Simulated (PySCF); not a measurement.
This PySCF input asks for the NMR shieldings of `CCOCO[Si@@H]([SiH3])C#N`, C₄H₁₁NO₂Si₂; the geometry comes from GFN2-xTB.

```python
import basis_set_exchange as bse
import numpy as np
from pyscf import gto, dft
from pyscf.prop import nmr

atoms = """
C     2.778913   -0.416769   -0.339978
C     1.268726   -0.388898   -0.544100
O     0.652059    0.723741    0.100591
C     0.374272    0.545711    1.447966
O    -0.780141   -0.179906    1.677004
Si   -2.048850   -0.318432    0.647277
Si   -2.079074    1.393454   -0.901138
C    -1.823804   -1.954290   -0.256505
N    -1.657241   -2.918731   -0.854544
H     3.205773   -1.224532   -0.927528
H     3.214279    0.525651   -0.662255
H     3.032555   -0.578251    0.705215
H     1.038502   -0.263306   -1.604326
H     0.815532   -1.324863   -0.197679
H     0.252354    1.554244    1.866592
H     1.193804    0.035544    1.974354
H    -3.094920   -0.586398    1.631889
H    -3.463021    1.628489   -1.337845
H    -1.594087    2.651341   -0.325763
H    -1.290778    1.106879   -2.102261
"""
names = dict.fromkeys(["C", "O", "Si", "N", "H"], "pcSseg-1")
basis = {el: gto.basis.parse(bse.get_basis(n, elements=[el], fmt="nwchem")) for el, n in names.items()}
mol = gto.M(atom=atoms, basis=basis, charge=0, verbose=0)
mf = dft.RKS(mol, xc="PBE0")
mf.grids.level = 2
mf.grids.alignment = dft.numint.BLKSIZE   # the property module wants whole blocks of grid points
mf.conv_tol = 1e-9
mf.kernel()

calc = nmr.RKS(mf)   # GIAO
C = mf.mo_coeff
Co = C[:, mf.mo_occ > 0]
resp = mf.gen_response(singlet=True, hermi=2)
def vind(x):   # induced exchange potential for any number of trial vectors
    d = np.einsum("pi,xij,qj->xpq", C, 2 * x.reshape(-1, C.shape[1], Co.shape[1]), Co, optimize=True)
    return np.einsum("xpq,pi,qj->xij", resp(d - d.transpose(0, 2, 1)), C, Co, optimize=True).ravel()
mo1, _ = nmr.rhf.solve_mo1(calc, with_cphf=vind)
sigma = calc.kernel(mo1)
for i, s in enumerate(sigma):   # ppm
    w = np.linalg.eigvalsh((s + s.T) / 2)
    print("%2d %-2s iso %8.1f  s11 %8.1f  s22 %8.1f  s33 %8.1f" % (i, mol.atom_pure_symbol(i), w.mean(), *w))
```

Q: What are the results?

A: 
```
 0 C  iso    171.8  s11    151.5  s22    176.2  s33    187.8
 1 C  iso    120.8  s11     87.9  s22    107.2  s33    167.2
 2 O  iso    240.9  s11    184.1  s22    244.0  s33    294.7
 3 C  iso     97.7  s11     72.8  s22    101.0  s33    119.3
 4 O  iso    271.1  s11    220.0  s22    243.3  s33    350.0
 5 Si iso    392.9  s11    330.3  s22    387.7  s33    460.7
 6 Si iso    463.6  s11    451.4  s22    464.5  s33    474.8
 7 C  iso     58.4  s11    -58.8  s22    -54.2  s33    288.3
 8 N  iso    -92.8  s11   -282.0  s22   -273.2  s33    276.8
 9 H  iso     30.7  s11     26.3  s22     27.8  s33     38.0
10 H  iso     30.5  s11     26.2  s22     28.4  s33     36.7
11 H  iso     30.2  s11     25.5  s22     29.6  s33     35.4
12 H  iso     27.7  s11     22.4  s22     29.3  s33     31.4
13 H  iso     27.5  s11     21.2  s22     29.9  s33     31.4
14 H  iso     26.6  s11     21.9  s22     26.0  s33     31.9
15 H  iso     26.6  s11     21.2  s22     27.4  s33     31.1
16 H  iso     26.5  s11     23.0  s22     24.5  s33     31.9
17 H  iso     28.3  s11     24.8  s22     25.4  s33     34.7
18 H  iso     28.0  s11     24.3  s22     26.9  s33     32.8
19 H  iso     27.9  s11     24.3  s22     27.6  s33     31.9
```

These numbers come from an equivalent density-fitted implementation of the same equations, which agrees with the script to about 0.01 ppm for H and up to a few tenths of a ppm for heavy atoms, so last digits may differ.

Q: Turn these shieldings into chemical shifts. Chemical shifts δ = σref − σ; 13C (186.93 ppm), 29Si (349.16 ppm), 1H (31.72 ppm) vs TMS; 17O (336.08 ppm) vs H2O; 15N (267.73 ppm) against NH3, all at this level.

A: Averaging equivalent atoms: C 7: 128.5; C 3: 89.2; C 1: 66.1; C 0: 15.1; O 2: 95.1; O 4: 65.0; Si 5: -43.8; Si 6: -114.4; N 8: 360.5; H 16: 5.25; H 15: 5.16; H 14: 5.12; H 13: 4.23; H 12: 3.98; H 17/18/19: 3.65; H 9/10/11: 1.28 ppm. Experimental scales use liquid or dissolved standards, which lie at an offset from isolated NH3 (liquid NH3: subtract about 20 ppm) and H2O (liquid H2O: subtract about 36 ppm). Unscaled 15N shifts of sp2 nitrogen come out 20 to 40 ppm too high even then.

Size and cost of the density-fitted run: 222 basis functions, 3.1 min wall time (2.4 min CPU) on 1 thread of an AMD EPYC, shared host; peak memory 1.1 GiB.
